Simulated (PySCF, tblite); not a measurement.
Isomers of C5H12O3Si, one GFN2-xTB conformer each. Single-point energies are computed at PBE0/pcSseg-1 (PySCF, gas phase, no added dispersion term), electronic only.

Problem. Rank them by PBE0/pcSseg-1 energy, lowest first (kcal/mol).
A. `[CH3:1][CH2:2][O:3][SiH:4]1[O:5][CH2:6][CH2:7][CH2:8][O:9]1` with C1–C2–O3–Si4 176°, C2–O3–Si4–O5 -78°, O3–Si4–O5–C6 -143°, Si4–O5–C6–C7 45°, O5–C6–C7–C8 -60°, C6–C7–C8–O9 62°
B. `[CH3:1][O:2][CH2:3][SiH2:4][CH2:5][C:6](=[O:7])[O:8][CH3:9]` with C1–O2–C3–Si4 -68°, O2–C3–Si4–C5 -159°, C3–Si4–C5–C6 -59°, Si4–C5–C6–O7 -90°, C5–C6–O8–C9 -177°
C. `[CH3:1][O:2][Si@H:3]1[O:4][C@@H:5]([CH3:6])[C@@H:7]([CH3:8])[O:9]1` with C1–O2–Si3–O4 99°, O2–Si3–O4–C5 134°, Si3–O4–C5–C6 -156°, O4–C5–C7–C8 -88°, C5–C7–O9–Si3 -20°
D. `[CH3:1][CH2:2][C@H:3]([SiH3:4])[O:5][C:6](=[O:7])[O:8][CH3:9]` with C1–C2–C3–Si4 -176°, C2–C3–O5–C6 -149°, C3–O5–C6–O7 -1°, O5–C6–O8–C9 180°
E. `[CH3:1][C@@H:2]1[O:3][CH2:4][O:5][SiH2:6][C@@H:7]([CH3:8])[O:9]1` with C1–C2–O3–C4 179°, C2–O3–C4–O5 90°, O3–C4–O5–Si6 -51°, C4–O5–Si6–C7 30°
F. `[CH3:1][CH2:2][O:3][CH2:4][C@H:5]1[O:6][CH2:7][SiH2:8][O:9]1` with C1–C2–O3–C4 180°, C2–O3–C4–C5 -170°, O3–C4–C5–O6 -67°, C4–C5–O6–C7 83°, C5–O6–C7–Si8 25°, O6–C7–Si8–O9 -5°, C7–Si8–O9–C5 -15°
G. `[CH3:1][O:2][SiH2:3][C:4](=[O:5])[O:6][CH:7]([CH3:8])[CH3:9]` with C1–O2–Si3–C4 -49°, O2–Si3–C4–O5 28°, Si3–C4–O6–C7 178°, C4–O6–C7–C8 89°
H. `[CH3:1][O:2][SiH:3]1[O:4][C@@H:5]([CH3:6])[C@H:7]([CH3:8])[O:9]1` with C1–O2–Si3–O4 105°, O2–Si3–O4–C5 114°, Si3–O4–C5–C6 -108°, O4–C5–C7–C8 96°, C5–C7–O9–Si3 26°
I. `[CH3:1][C@@H:2]1[O:3][CH2:4][O:5][SiH2:6][C@H:7]([CH3:8])[O:9]1` with C1–C2–O3–C4 137°, C2–O3–C4–O5 72°, O3–C4–O5–Si6 8°, C4–O5–Si6–C7 -60°
J. `[CH3:1][C:2](=[O:3])[O:4][C:5]([CH3:6])([CH3:7])[SiH2:8][OH:9]` with C1–C2–O4–C5 -175°, C2–O4–C5–C6 84°, O4–C5–Si8–O9 99°, C5–Si8–O9–H -68°

Solution. A (0.0), H (0.2), C (0.6), J (25.4), G (44.8), I (53.6), E (55.0), D (61.7), F (65.7), B (72.5).

As drawn, the lowest has an Si–O bond, which the highest lacks; the highest has a C=O bond, a C(=O)–O unit and an Si–C bond, which the lowest lacks. Neighbours under 2.5 kcal/mol apart (CCO[SiH]1OCCCO1 and CO[SiH]1O[C@@H](C)[C@H](C)O1; CO[SiH]1O[C@@H](C)[C@H](C)O1 and CO[Si@H]1O[C@@H](C)[C@@H](C)O1; C[C@@H]1OCO[SiH2][C@H](C)O1 and C[C@@H]1OCO[SiH2][C@@H](C)O1) can change places with a better method, another conformer or zero-point energy. CO[SiH]1O[C@@H](C)[C@H](C)O1 and CO[Si@H]1O[C@@H](C)[C@@H](C)O1 are stereoisomers, 0.4 kcal/mol apart in the conformers taken. C[C@@H]1OCO[SiH2][C@H](C)O1 and C[C@@H]1OCO[SiH2][C@@H](C)O1 are stereoisomers, 1.4 kcal/mol apart in the conformers taken. GFN2-xTB itself gives, in the same order: 1.2, 0.0, 1.7, 49.8, 65.5, 61.0, 61.6, 79.5, 69.4, 104.3. GFN2-xTB puts CO[SiH]1O[C@@H](C)[C@H](C)O1 lowest instead; measured from each level's own lowest isomer, the values differ by up to 31.8 kcal/mol (COC[SiH2]CC(=O)OC: 104.3 against 72.5).

Problem. Which frontier levels, dipoles and rotational constants go with these structures?

Solution. 
| SMILES | HOMO (eV, PBE0/pcSseg-1) | LUMO (eV) | dipole (D) | A, B, C (MHz) |
| --- | --- | --- | --- | --- |
| CCO[SiH]1OCCCO1 | -8.01 | 1.29 | 1.51 | 3243, 781.8, 704.9 |
| CO[SiH]1O[C@@H](C)[C@H](C)O1 | -7.82 | 1.33 | 0.66 | 2494, 996.3, 832.5 |
| CO[Si@H]1O[C@@H](C)[C@@H](C)O1 | -7.74 | 1.36 | 0.78 | 2621, 950.2, 846.7 |
| CC(=O)OC(C)(C)[SiH2]O | -7.82 | 0.00 | 3.15 | 1747, 1210, 897.5 |
| CO[SiH2]C(=O)OC(C)C | -7.38 | -0.33 | 1.42 | 3226, 616.7, 575.0 |
| C[C@@H]1OCO[SiH2][C@H](C)O1 | -7.29 | 0.80 | 1.30 | 1701, 1446, 840.9 |
| C[C@@H]1OCO[SiH2][C@@H](C)O1 | -7.21 | 0.79 | 1.29 | 1697, 1502, 878.2 |
| CC[C@H]([SiH3])OC(=O)OC | -7.97 | 0.73 | 0.58 | 1849, 860.3, 658.7 |
| CCOC[C@H]1OC[SiH2]O1 | -7.32 | 0.52 | 2.32 | 2193, 1004, 879.9 |
| COC[SiH2]CC(=O)OC | -7.08 | 0.14 | 1.04 | 2210, 710.1, 609.8 |

Problem. What happens when harmonic zero-point energies from GFN2-xTB frequencies are added?

Solution. 
| SMILES | ZPE (kcal/mol) | electronic (kcal/mol) | with ZPE (kcal/mol) |
| --- | --- | --- | --- |
| CCO[SiH]1OCCCO1 | 107.2 | 0.0 | 0.5 |
| CO[SiH]1O[C@@H](C)[C@H](C)O1 | 106.4 | 0.2 | 0.0 |
| CO[Si@H]1O[C@@H](C)[C@@H](C)O1 | 106.6 | 0.6 | 0.5 |
| CC(=O)OC(C)(C)[SiH2]O | 102.7 | 25.4 | 21.4 |
| CO[SiH2]C(=O)OC(C)C | 102.7 | 44.8 | 40.8 |
| C[C@@H]1OCO[SiH2][C@H](C)O1 | 104.2 | 53.6 | 51.2 |
| C[C@@H]1OCO[SiH2][C@@H](C)O1 | 104.3 | 55.0 | 52.7 |
| CC[C@H]([SiH3])OC(=O)OC | 101.4 | 61.7 | 56.5 |
| CCOC[C@H]1OC[SiH2]O1 | 104.3 | 65.7 | 63.4 |
| COC[SiH2]CC(=O)OC | 101.7 | 72.5 | 67.5 |

The zero-point energies span 5.8 kcal/mol. CO[SiH]1O[C@@H](C)[C@H](C)O1 becomes the lowest.

Wall time of the runs with 21 atoms in the input: PBE0/pcSseg-1 NMR shielding in PySCF (10 runs), 35 to 96 s each. They ran on one thread of various Arm Neoverse and Intel Xeon processors. Each time covers all that its run computed. The hosts were shared, so the times are rough.
